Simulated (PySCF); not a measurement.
## NMR data sheet: C6H9NO2Si

```yaml
Formula: C6H9NO2Si
SMILES: CC(=O)O[Si@H]1C[C@@H](C#N)C1
InChI: InChI=1S/C6H9NO2Si/c1-5(8)9-10-3-6(2-7)4-10/h6,10H,3-4H2,1H3/t6-,10+
Point_group_of_the_computed_structure: C1
Degrees_of_unsaturation: 4
Carbon_signals: 5
Proton_signals: 5
```

Molfile (atoms numbered from 1):
```
C6H9NO2Si
     RDKit          3D

 19 19  0  0  0  0  0  0  0  0999 V2000
    3.2821   -0.4904   -1.2181 C   0  0  0  0  0  0  0  0  0  0  0  0
    2.3342   -0.5059   -0.0585 C   0  0  0  0  0  0  0  0  0  0  0  0
    2.4674   -1.1427    0.9498 O   0  0  0  0  0  0  0  0  0  0  0  0
    1.2788    0.2883   -0.2423 O   0  0  0  0  0  0  0  0  0  0  0  0
    0.1425    0.4226    0.9567 Si  0  0  1  0  0  4  0  0  0  0  0  0
   -1.3501    1.4174    0.3247 C   0  0  0  0  0  0  0  0  0  0  0  0
   -2.3012    0.2919    0.8013 C   0  0  1  0  0  0  0  0  0  0  0  0
   -3.3104   -0.0397   -0.1621 C   0  0  0  0  0  0  0  0  0  0  0  0
   -4.0837   -0.3124   -0.9605 N   0  0  0  0  0  0  0  0  0  0  0  0
   -1.2756   -0.8497    1.0268 C   0  0  0  0  0  0  0  0  0  0  0  0
    3.7234    0.5012   -1.2993 H   0  0  0  0  0  0  0  0  0  0  0  0
    4.0633   -1.2298   -1.0710 H   0  0  0  0  0  0  0  0  0  0  0  0
    2.7358   -0.6913   -2.1367 H   0  0  0  0  0  0  0  0  0  0  0  0
    0.7585    0.8300    2.2098 H   0  0  0  0  0  0  0  0  0  0  0  0
   -1.5648    2.3794    0.7783 H   0  0  0  0  0  0  0  0  0  0  0  0
   -1.3931    1.5417   -0.7558 H   0  0  0  0  0  0  0  0  0  0  0  0
   -2.7821    0.5676    1.7422 H   0  0  0  0  0  0  0  0  0  0  0  0
   -1.4477   -1.4114    1.9401 H   0  0  0  0  0  0  0  0  0  0  0  0
   -1.2868   -1.5575    0.1976 H   0  0  0  0  0  0  0  0  0  0  0  0
  1  2  1  0
  2  3  2  0
  2  4  1  0
  4  5  1  0
  5  6  1  0
  6  7  1  0
  7  8  1  0
  8  9  3  0
  7 10  1  0
 10  5  1  0
  1 11  1  0
  1 12  1  0
  1 13  1  0
  5 14  1  1
  6 15  1  0
  6 16  1  0
  7 17  1  1
 10 18  1  0
 10 19  1  0
M  END
```

Equivalent nuclei averaged, no solvent, one conformer, non-relativistic. Geometry: GFN2-xTB; shielding tensors at PBE0/pcSseg-1 (GIAO); PySCF 2.14.

References, each an isolated molecule treated in the same way: TMS for 1H and 13C and 29Si; 15N vs NH3; H2O for 17O.

```tsv
carbon	δC, type	δH (multiplicity)	HMBC from (2–3 bonds)	span of the C tensor (ppm)
C1	23.6, CH3	2.23 (s)	–	52
C2	177.7, C	–	H14, H11/H12/H13	169
C6/C10	28.5, CH2	H15 2.05 (m); H16 2.17 (m)	H14, H17, H16/H19, H15/H18	63
C7	15.1, CH	2.59 (m)	H14, H16/H19, H15/H18	17
C8	128.6, C	–	H17, H16/H19, H15/H18	361
```

Other nuclei:
```
atoms  nucleus                                                   environment  δ (ppm)  σ (ppm)
  H14       1H  hydrogen on a silicon bonded to 2 C, O, in a 4-membered ring     5.58    26.13
  Si5     29Si             silicon bonded to 2 C, O, H, in a 4-membered ring     -5.9    355.0
   N9      15N                                              nitrile nitrogen    296.7    -29.0
   O3      17O                                               carbonyl oxygen    473.3   -137.2
   O4      17O                                        oxygen bonded to C, Si    223.1    113.0
```

1. Carbon types of the structure: 2 × C, 1 × CH, 2 × CH2, 1 × CH3, leaving 1 H on heteroatoms.
2. δC 177.7: carbonyl carbon.
3. δC 128.6: nitrile carbon; C≡N carbons fall here, among the sp2 signals but without a proton.
4. δC 23.6: methyl carbon α to a carbonyl; α to the electron-withdrawing carbonyl group.
5. δC 15.1: sp3 CH α to a nitrile; a saturated carbon with 3 carbon neighbours and no heteroatom attached.
6. δH 2.23: hydrogen on a methyl carbon α to a carbonyl; α to C=O.

Shifts are as computed. Against solution values, carbons near 30 ppm lie about +3 ppm off and those near 130 ppm about +5 ppm. Of 1211 compounds with measured shifts, 218 miss one by over three times the rms of a fit or turn the order of signals round; such compounds aren't used in these exercises. Unscaled 17O shifts of doubly bonded oxygen tend to come out too high, by tens of ppm or more. Experimental scales use liquid or dissolved standards, which lie at an offset from isolated NH3 (liquid NH3: subtract about 20 ppm) and H2O (liquid H2O: subtract about 36 ppm). Unscaled 15N shifts of sp2 nitrogen come out 20 to 40 ppm too high even then. Multiplicities follow the n + 1 count of equivalent neighbours, as no J values were calculated; m marks all less simple cases, F and P coupling included.

The PBE0/pcSseg-1 NMR shielding run behind this (19 atoms in its input) took 88 s of wall time on one thread of Arm Neoverse N1, with a peak memory of 1 GiB. The host was shared with other jobs.
